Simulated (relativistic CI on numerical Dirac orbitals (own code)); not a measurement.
Method of calculation: Dirac-Coulomb-Breit CI, orbitals from a KLI potential per configuration, a model potential for QED, unscaled Slater integrals (own radial code, finite nucleus).

The strongest absorption lines from the ground level of an ion, among the configurations computed and to levels below about 893 eV (vacuum wavelength in nm, gf): 2.1494 (0.056), 2.1546 (0.84), 2.1729 (4.7), 2.1924 (3.2), 2.3203 (0.92), 2.4974 (0.25), 2.5024 (0.36), 2.5326 (0.32).

**Question.** Which ion is it?
A. Cn⁷¹⁺
B. Cn⁷⁵⁺
C. Og⁷⁹⁺
D. Cn⁷³⁺

**Answer.** D. Cn⁷³⁺ has 39 electrons and the ground level 4s2 4p6 4d3 2D_3/2; the strongest line goes to 4s2 4p6 4d2 4f 4G°_5/2. The pattern of lines fixes the number of electrons, and along that sequence the line energies rise steadily with the charge (about as its square where n changes within one kind of shell, about linearly where n is kept but much faster in heavy ions where fine structure, which grows about as Z⁴, sets the gap, and irregularly where shells cross), which fixes Z. Configurations outside the model, such as inner-shell arrays, can give stronger lines. At this charge energies of transitions that change n are usually good to better than 1 %, and those within a shell (Δn = 0) to a few per cent.

LS names give the leading component of a level, which can be under half, so a name can repeat, a term be missing and a line seem to break the LS rules.

The run behind this took 1.4 s on one thread of Arm Neoverse V2. The host was shared with other jobs, which can slow a run.
